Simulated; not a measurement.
Task: Species: Th IX. Configuration: [Hg] 6p2. All-electron calculation, Dirac Kohn-Sham, BLYP, spin-unpolarised, spherical densities, finite nucleus; open shells are shared between the two j in proportion to 2j + 1; Fermi nuclear charge, rms radius 5.7848 fm. Program: a radial shooting solver on a logarithmic mesh with Libxc functionals. Some entries of the table are withheld. Estimate them.

orbital      occ.  eigenvalue (eV)  <1/r> (bohr^-1)  <r^2> (bohr^2)
1s1/2           2        -109770.5            117.8       0.0002787
2s1/2           2        -20413.49            29.66        0.004120
2p1/2           2        -19692.54            29.64        0.002849
2p3/2           4        -16258.99            22.22        0.004017
3s1/2           2              (1)              (2)         0.02664
3p1/2           2        -4854.915            10.73         0.02396
3p3/2           4        -4068.536            8.776         0.03012
3d3/2           4        -3531.734            8.679         0.02267
3d5/2           6        -3370.309            8.275         0.02432
4s1/2           2        -1374.508            4.633          0.1243
4p1/2           2        -1225.292            4.526          0.1242
4p3/2           4        -1022.514            3.851          0.1524
4d3/2           4              (3)            3.669          0.1529
4d5/2           6              (4)            3.527          0.1620
4f5/2           6        -428.2189              (5)          0.1585
4f7/2           8        -418.6439              (6)          0.1631
5s1/2           2        -375.3221            2.041          0.5425
5p1/2           2        -318.2210            1.931          0.5922
5p3/2           4        -271.3173            1.686          0.7244
5d3/2           4        -186.9643            1.471          0.9206
5d5/2           6        -179.9266            1.421          0.9745
6s1/2           2        -131.8773           0.9268           2.315
6p1/2    0.666667        -113.3007              (7)           2.703
6p3/2     1.33333        -102.6999              (8)           3.219
5f5/2           0         -91.4583            1.009           1.862
5f7/2           0         -90.5050           0.9943           1.908
7s1/2           0         -67.0341           0.5055           7.627

Result: 
(1) 3s1/2 eigenvalue (eV): -5186.676
(2) 3s1/2 <1/r> (bohr^-1): 10.82
(3) 4d3/2 eigenvalue (eV): -781.6730
(4) 4d5/2 eigenvalue (eV): -744.1452
(5) 4f5/2 <1/r> (bohr^-1): 3.250
(6) 4f7/2 <1/r> (bohr^-1): 3.197
(7) 6p1/2 <1/r> (bohr^-1): 0.8518
(8) 6p3/2 <1/r> (bohr^-1): 0.7675

The calculation behind this took 0.2 s on one thread (processor not recorded).
